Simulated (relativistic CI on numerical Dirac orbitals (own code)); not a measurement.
Mt73+: sensitivity of the levels to the model

Base calculation: Dirac-Coulomb-Breit CI, KLI orbitals optimised for each configuration, model QED, unscaled Slater integrals.

Configuration list (outside the closed core [Ar] 3d10): 4s²4p⁶, 4s²4p⁵4d, 4s²4p⁵4f, 4s4p⁶4d, 4s4p⁶4f, 4s²4p⁵5s, 4p⁶4d4f, 4s²4p⁵5p, 4s²4p⁵5d, 4s4p⁶5s, 4s²4p⁵5f, 4s²4p⁵5g, 4s4p⁶5p, 4s²4p⁵6s, 4p⁶4f5s, 4s4p⁶5d, 4s²4p⁵6p, 4s4p⁶5f, 4s4p⁶5g, 4s²4p⁵6d, 4s²4p⁵6f, 4p⁶4d², 4p⁵4d³, 4p⁵4d²4f, 4p⁵4d²5s, 4p⁵4d²5p, 4p⁶4f², 4p⁵4d4f², 4p⁵4f³, 4p⁵4f²5s, 4p⁵4f²5p, 4p⁶4d5s, 4p⁵4d4f5s, 4p⁵4d5s², 4p⁵4d5s5p. Double excitations out of closed p, d and f shells are left out; levels of such configurations are missing from the list, as are those of other unlisted configurations, and high levels can miss mixing partners. These lack a partner that the ground configuration has and come out too high: 4s²4p⁵5d, 4s²4p⁵5f, 4s²4p⁵5g, 4s²4p⁵6s, 4s²4p⁵6p.

Variants: (1) P86 correlation estimate; (2) only the first 3 configurations; (3) non-relativistic limit. Shifts of the energy above 4s²4p⁶ ¹S0, in eV, for the lowest level and the first level of each name with at least 55 % of one term (blank where a level changes its place among those of its configuration and J or its character, or is not in the variant):

```csv
Level,Base,Δ(1),Δ(2),Δ(3)
4s²4p⁶ ¹S0,0.00,0.00,0.00,0.00
4s²4p⁵4d ³P°0,279.99,+0.24,-0.56,-27.16
4s²4p⁵4d ³P°1,290.89,+0.24,-0.55,-38.06
4s²4p⁵4d ³F°4,430.91,+0.24,-0.24,-171.86
4s²4p⁵4d ³D°3,444.51,+0.24,-0.54,-172.06
4s²4p⁵4d ¹P°1,475.29,+0.24,-0.52,
4s²4p⁵4f ³D1,766.58,+2.18,+0.51,-174.04
4s²4p⁵4f ³G5,817.59,+2.19,-0.45,-223.95
4s²4p⁵4f ³F4,829.56,+2.19,-0.55,
4s²4p⁵4f ¹D2,830.07,+2.18,-0.30,
4s²4p⁵4d ³F°2,1079.29,+0.24,-0.04,
4s4p⁶4d ³D1,1313.11,+0.26,,-877.54
4s4p⁶4d ³D2,1319.51,+0.26,,-883.95
4s4p⁶4d ³D3,1455.07,+0.28,,-1019.51
4s4p⁶4d ¹D2,1469.50,+0.26,,-1014.10
4s²4p⁵4f ³G3,1564.26,+2.18,-0.50,
4s4p⁶4f ³F°2,1796.86,+2.20,,-1022.98
4s4p⁶4f ³F°3,1800.47,+2.20,,-1026.59
4s²4p⁵5s ³P°2,1831.70,+1.73,,
4s²4p⁵5s ¹P°1,1835.66,+1.73,,
4s4p⁶4f ³F°4,1842.46,+2.20,,-1068.57
4s4p⁶4f ¹F°3,1849.51,+2.20,,-1068.77
```

At this charge energies of transitions that change n are usually good to better than 1 %, and those within a shell (Δn = 0) to a few per cent.

Ionisation energy from the two ground configurations alone: base 5841.86 eV; P86 correlation estimate 5843.99 eV. The NIST ASD value (theoretical) is 5840 eV.

LS names give the leading component of a level, which can be under half, so a name can repeat, a term be missing and a line seem to break the LS rules.

Time and hardware: 4 timed runs behind this needed 0.22 to 4.7 s of wall time each, on one thread of Arm Neoverse N1 or Arm Neoverse V1. The hosts were shared, so the times are rough.
